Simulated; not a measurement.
Values are calculated unless marked as measured or tabulated.
Correlation energies from several functionals, in hartree. Species: Mn+ [Ar] 3d5 4s1; P [Ne] 3s2 3p3; F5+ [He] 2s2; At7+ [Xe] 4f14 5d10. Level of theory: non-relativistic Kohn-Sham, exchange-only LDA, spin-polarised, spherical densities, point nucleus (a radial shooting solver on a logarithmic mesh with Libxc functionals). Every spin shell is full or empty, so the densities are truly spherical. Functionals are evaluated on that one density, not self-consistently.

\begin{tabular}{lrrrr}
functional & Mn+ & P & F5+ & At7+ \\ \hline
PW92 & -1.9950 & -1.1107 & -0.32092 & -8.5327 \\
Wigner & -1.1254 & -0.68778 & -0.20867 & -4.2715 \\
Chachiyo & -1.9565 & -1.0882 & -0.31503 & -8.4466 \\
PBE & -1.0115 & -0.52247 & -0.10223 & -5.0091 \\
PBEsol & -1.1675 & -0.61401 & -0.12690 & -5.5957 \\
LYP & -1.0383 & -0.56655 & -0.12679 & -4.3688 \\
OP (B88) & -0.99759 & -0.54204 & -0.13824 & -4.3185 \\
SCAN & -1.0178 & -0.52276 & -0.10499 & -4.9973 \\
B95 & -1.1952 & -0.59862 & -0.13809 & -6.2830 \\
Tao-Mo & -0.95258 & -0.47603 & -0.080643 & -4.9026 \\
\end{tabular}

Time and hardware: 4 timed runs behind this needed 0.11 to 0.37 s of wall time each, on one thread (processor not recorded).
